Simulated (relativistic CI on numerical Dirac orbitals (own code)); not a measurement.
Forbidden transitions in Db³⁷⁺

Method of calculation: Dirac-Coulomb-Breit CI, separate exchange-only KLI orbitals for each configuration, a model potential for QED, unscaled Slater integrals (own radial code, finite nucleus).

Configurations in the expansion (outside the closed core [Kr] 4d10): 4f14 5s2 5p6, 4f14 5s2 5p5 5d, 4f14 5s2 5p5 5f, 4f14 5s 5p6 5d, 4f14 5s2 5p5 5g, 4f14 5s 5p6 5f, 4f14 5s2 5p5 6s, 4f14 5s 5p6 5g, 4f14 5s2 5p5 6p, 4f14 5s2 5p5 6d, 4f14 5s 5p6 6s, 4f13 5s2 5p6 5d, 4f14 5s2 5p5 6f, 4f14 5s 5p6 6p, 4f14 5p6 5d 5f, 4f14 5p6 5d2, 4f14 5p5 5d3, 4f14 5p5 5d2 5f, 4f14 5p5 5d2 5g, 4f14 5p5 5d2 6s, 4f14 5p6 5f2, 4f14 5p5 5d 5f2, 4f14 5p5 5f3, 4f14 5p5 5f2 5g, 4f14 5p5 5f2 6s, 4f14 5p6 5g2, 4f14 5p5 5d 5g2, 4f14 5p5 5f 5g2, 4f14 5p5 5g3, 4f14 5p5 5g2 6s. Double excitations out of closed p, d and f shells are left out; levels of such configurations are missing from the list, as are those of other unlisted configurations, and high levels can miss mixing partners. These lack a partner that the ground configuration has and come out too high: 4f14 5s2 5p5 6p, 4f14 5s2 5p5 6d, 4f13 5s2 5p6 5d, 4f14 5s2 5p5 6f.

| λ vac (Å) | Lower | Upper | Type | A (s⁻¹) | E lower (eV) | E upper (eV) |
| --- | --- | --- | --- | --- | --- | --- |
| 23.893 | 4f14 5s2 5p5 5d 3P°_1 [3] | 4f13 5s2 5p6 5d 3F°_3 [64] | E2 | 8.19e+07 | 142.473 | 661.397 |
| 23.939 | 4f14 5s2 5p5 5d 3F°_4 [6] | 4f13 5s2 5p6 5d 3H°_6 [69] | E2 | 1.80e+08 | 169.450 | 687.371 |
| 23.980 | 4f14 5s2 5p5 5d 3D°_2 [5] | 4f13 5s2 5p6 5d 3G°_4 [65] | E2 | 1.19e+08 | 145.332 | 662.368 |
| 24.058 | 4f14 5s2 5p5 5d 3D°_3 [8] | 4f13 5s2 5p6 5d 3G°_5 [74] | E2 | 1.04e+08 | 175.744 | 691.104 |
| 24.063 | 4f14 5s2 5p5 5d 3F°_3 [4] | 4f13 5s2 5p6 5d 3H°_5 [63] | E2 | 1.69e+08 | 144.268 | 659.521 |
| 27.663 | 4f14 5s 5p6 5d 3D_1 [22] | 4f14 5p6 5d2 3P_1 [114] | E2 | 9.66e+08 | 416.801 | 865.001 |
| 27.681 | 4f14 5s 5p6 5d 3D_3 [26] | 4f14 5p6 5d2 3F_4 [120] | E2 | 1.30e+09 | 442.816 | 890.727 |
| 27.726 | 4f14 5s 5p6 5d 3D_1 [22] | 4f14 5p6 5d2 3P_2 [113] | E2 | 6.66e+08 | 416.801 | 863.972 |
| 27.827 | 4f14 5s 5p6 5d 3D_2 [23] | 4f14 5p6 5d2 3P_2 [113] | E2 | 3.44e+08 | 418.415 | 863.972 |
| 27.894 | 4f14 5s 5p6 5d 1D_2 [27] | 4f14 5p6 5d2 1D_2 [121] | E2 | 1.71e+09 | 448.634 | 893.113 |
| 27.921 | 4f14 5s 5p6 5d 3D_1 [22] | 4f14 5p6 5d2 3F_3 [112] | E2 | 4.11e+08 | 416.801 | 860.851 |
| 28.023 | 4f14 5s 5p6 5d 3D_2 [23] | 4f14 5p6 5d2 3F_3 [112] | E2 | 7.13e+08 | 418.415 | 860.851 |
| 28.045 | 4f14 5s 5p6 5d 1D_2 [27] | 4f14 5p6 5d2 3F_4 [120] | E2 | 9.28e+08 | 448.634 | 890.727 |
| 29.367 | 4f14 5s 5p6 5d 3D_3 [26] | 4f14 5p6 5d2 3P_1 [114] | E2 | 7.56e+08 | 442.816 | 865.001 |
| 29.375 | 4f14 5s 5p6 5d 3D_2 [23] | 4f14 5p6 5d2 3P_0 [111] | E2 | 1.62e+09 | 418.415 | 840.483 |
| 29.439 | 4f14 5s 5p6 5d 3D_3 [26] | 4f14 5p6 5d2 3P_2 [113] | E2 | 6.20e+08 | 442.816 | 863.972 |
| 29.659 | 4f14 5s 5p6 5d 3D_3 [26] | 4f14 5p6 5d2 3F_3 [112] | E2 | 4.61e+08 | 442.816 | 860.851 |
| 29.741 | 4f14 5s 5p6 5d 3D_1 [22] | 4f14 5p6 5d2 3F_2 [110] | E2 | 5.03e+08 | 416.801 | 833.676 |
| 29.857 | 4f14 5s 5p6 5d 3D_2 [23] | 4f14 5p6 5d2 3F_2 [110] | E2 | 9.94e+08 | 418.415 | 833.676 |
| 49.642 | 4f14 5s2 5p5 5d 3F°_4 [6] | 4f14 5s2 5p5 6s 3P°_2 [24] | E2 | 1.55e+08 | 169.450 | 419.205 |

Terms are leading LS components. Brackets give the number of a level in order of energy, since labels repeat. The list gives strong lines, with weight on those to low levels, among the lowest 400 of 5922 levels, so that lines to higher ones, which can be the strongest, are missing. Levels whose partners in the same complex of configurations lie outside the list can be far off, and so can their lines. Rates are taken at the computed energies, electric ones in the length gauge.

At this charge energies of transitions that change n are usually good to better than 1 %, and those within a shell (Δn = 0) to a few per cent.

LS names give the leading component of a level, which can be under half, so a name can repeat, a term be missing and a line seem to break the LS rules.

Cost: the calculation behind this took 6.7 s on one thread of Arm Neoverse V2. The host was shared with other jobs, which can slow a run.
